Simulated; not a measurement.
Values are calculated unless marked as measured or tabulated.
Bk LXXXII, configuration [Ne] 3s2 3p4 (the NIST ground configuration). Level of theory: Dirac Kohn-Sham, LDA (Slater exchange, Perdew-Wang correlation), spin-unpolarised, spherical densities, point nucleus; open shells fill j = l - 1/2 first (a radial shooting solver on a logarithmic mesh with Libxc functionals).

Normalised radial functions P(r) = r R(r) (large component), r in bohr:

```
   r/bohr * 3p1/2 (the largest magnitude, 3.14, reaches the edge; | marks zero)
 0.001511                             | *
 0.001676                             | *
 0.001875                             | *
 0.002081                             | *
 0.002327                             |  *
 0.002582                             |  *
 0.002865                             |  *
 0.003205                             |   *
 0.003556                             |   *
 0.003977                             |    *
 0.004413                             |    *
 0.004897                             |     *
 0.005477                             |     *
 0.006078                             |      *
 0.006798                             |       *
 0.007543                             |       *
  0.00837                             |        *
 0.009362                             |         *
  0.01039                             |          *
  0.01162                             |           *
  0.01289                             |            *
  0.01431                             |             *
    0.016                             |              *
  0.01775                             |               *
   0.0197                             |               *
  0.02204                             |                *
  0.02445                             |                *
  0.02735                             |               *
  0.03035                             |              *
  0.03367                             |            *
  0.03766                             |          *
  0.04179                             |       *
  0.04674                             |   *
  0.05186                            *|
  0.05755                        *    |
  0.06437                  *          |
  0.07142              *              |
  0.07989         *                   |
  0.08864     *                       |
  0.09836   *                         |
     0.11  *                          |
   0.1221  *                          |
   0.1365    *                        |
   0.1515       *                     |
   0.1681           *                 |
    0.188               *             |
   0.2086                   *         |
   0.2334                       *     |
    0.259                         *   |
   0.2873                           * |
   0.3214                            *|
   0.3566                             *
   0.3989                             *
   0.4426                             *
```

3p1/2: eigenvalue -12679.4 eV, 1 radial node at r = 0.0513 bohr, <r> = 0.119 bohr, 90 % of the charge inside 0.179 bohr.

Time and hardware: the calculation behind this needed 0.05 s of wall time on one thread of Arm Neoverse V2. The host was shared, so the time is rough.
